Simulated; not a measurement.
Problem. These are the eigenvalues of the occupied orbitals of an atom or ion with whole-number occupations (hartree). Calculated with a radial shooting solver on a logarithmic mesh with Libxc functionals: scalar-relativistic Kohn-Sham, r2SCAN, spin-polarised, spherical densities, finite nucleus; meta-GGA in the generalised Kohn-Sham scheme; Fermi nuclear charge, rms radius of each element as measured or else 0.836 A^(1/3) + 0.57 fm.

orbital  eigenvalue
1s down   -4809.980
1s up     -4809.980
2s up     -976.4572
2s down   -976.4516
2p up     -812.5389
2p down   -812.5311
3s up     -305.3279
3s down   -304.9716
3p up     -259.9651
3p down   -259.5821
3d up     -223.3938
3d down   -223.0982
4s up     -128.5369
4s down   -128.0656
4p up     -112.6909
4p down   -112.2645
4d up     -98.26618
4d down   -97.82657
4f up     -84.70682

Which element is it, and in what charge state? The configuration may be excited. Open shells, if any, are filled with parallel spins first.

Solution. Z = 96, curium, charge +46: Cm46+ in [Kr] 4d10 4f4. The list shows which subshells hold electrons but not how many an open one holds; the 1s level, -4810 hartree, gives Z - s = 98.1 by -(Z - s)^2/2, which with screening and relativity narrows Z to a few neighbours, and the depths of the outer levels then fix element, charge and occupations together.

Run time: the run behind this needed 0.18 s of wall time on one thread (processor not recorded).
